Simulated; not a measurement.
Program: an electronic-structure code.

Input:

```yaml
crystal:
  periodic: [false, false, false]
  atoms:
    - { symbol: Ga, position_ang: [0.12599, -0.084381, 0.460655] }
    - { symbol: H, position_ang: [-0.214306, -0.303898, 1.98861] }
    - { symbol: C, position_ang: [1.996772, 0.032267, -0.069089] }
    - { symbol: H, position_ang: [2.529229, -0.899537, 0.222477] }
    - { symbol: H, position_ang: [2.131682, 0.193893, -1.15786] }
    - { symbol: H, position_ang: [2.497498, 0.858575, 0.481499] }
    - { symbol: C, position_ang: [-1.34208, 0.042137, -0.813016] }
    - { symbol: H, position_ang: [-1.885374, -0.928398, -0.845886] }
    - { symbol: H, position_ang: [-2.084953, 0.799139, -0.480603] }
    - { symbol: H, position_ang: [-1.006059, 0.290103, -1.840288] }
basis:
  gaussian: { orbitals: def2-SVP }
hamiltonian:
  xc: lda
neb:
  order_check: false
  images: 5
  f_tol: 0.05
  max_iterations: 8
  final_atoms:
    - { symbol: Ga, position_ang: [0.12599, -0.084381, 0.460655] }
    - { symbol: H, position_ang: [-0.214306, -0.303898, 1.98861] }
    - { symbol: C, position_ang: [1.996772, 0.032267, -0.069089] }
    - { symbol: H, position_ang: [2.529229, -0.899537, 0.222477] }
    - { symbol: H, position_ang: [2.131682, 0.193893, -1.15786] }
    - { symbol: H, position_ang: [2.497498, 0.858575, 0.481499] }
    - { symbol: C, position_ang: [-1.34208, 0.042137, -0.813016] }
    - { symbol: H, position_ang: [-1.885374, -0.928398, -0.845886] }
    - { symbol: H, position_ang: [-2.084953, 0.799139, -0.480603] }
    - { symbol: H, position_ang: [-1.006059, 0.290103, -1.840288] }
  initial_path: idpp
```

Launched with:

```bash
$ dft run input.yaml --threads 2 --pin off --max-ram 3072MiB --backend cpu --events-out ev --progress --plain --runs-dir out
```

**Question.** Does this input run?

**Answer.** The program refused the input.

```
Error: invalid value for `neb.final_atoms`: is identical to crystal.atoms — the two endpoints must differ for a path to exist
```

Run time: the LDA/def2-SVP path search behind this (10 atoms in its input) lasted 0.09 s of wall time on 2 threads of AMD EPYC (Zen 3). The host was shared, so the time is rough. The program was a development build.
